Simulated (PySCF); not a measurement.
Bonds: In1-N2, In1-Cl18, In1-Cl19, In1-Cl20, N2-C3, C3-C4, C3-C5, C3-C6. N2 carries H7, H8; C4 carries H9, H10, H11; C5 carries H12, H13, H14; C6 carries H15, H16, H17.

PySCF 2.14 calculation with shielding tensors at PBE0/pcSseg-1 (def2-TZVP on In) (GIAO) and PBE0-D3(BJ)/def2-SVP geometry; one conformer, averaged over atoms made equivalent by symmetry, fast rotation or ring inversion, no solvent, scalar relativity only through the core potential.

Chemical shifts δ = σref − σ; TMS for ¹³C (σref 184.41), ¹H (σref 31.27); ¹⁵N (σref 265.67) vs NH3; ³⁵Cl (σref 943.27) against HCl, all at this level.

```tsv
atoms	nucleus	count	δ (ppm)
C4/C5/C6	¹³C	3	32.6
C3	¹³C	1	?
H9/H10/H11/H12/H13/H14/H15/H16/H17	¹H	9	1.43
H7/H8	¹H	2	1.88
Cl18/Cl19/Cl20	³⁵Cl	3	?
N2	¹⁵N	1	96.8
```

Question: Estimate the values marked ?.

Answer: 
- C3: 52.6 ppm, carbon bonded to 3 C, N
- Cl18/Cl19/Cl20: -4 ppm, chlorine bonded to In

In is described by an effective core potential, so it has no shielding of its own here; spin–orbit effects on the atoms bonded to it, which can be large, are absent, and the values of these neighbours are rough. The OH or NH signal is concentration- and solvent-dependent in practice; the value given is the gas-phase one. Shifts are as computed, not scaled to solution data. Of 1309 compounds with measured shifts, 239 miss one by over three times the rms of a fit or turn the order of signals round; such compounds aren't used in these exercises. The averaged Cl atoms aren't alike in the static structure (σ from 941 to 959 ppm); the average presumes fast exchange among these sites. Experimental scales use liquid or dissolved standards, which lie at an offset from isolated NH3 (liquid NH3: subtract about 20 ppm).

Timing: the PBE0/pcSseg-1 In:def2-TZVP NMR shielding run behind this (20 atoms in its input) took 3.5 min on one thread of Intel Xeon at 2.5 GHz, with a peak memory of 1.5 GiB. The host was shared with other jobs.
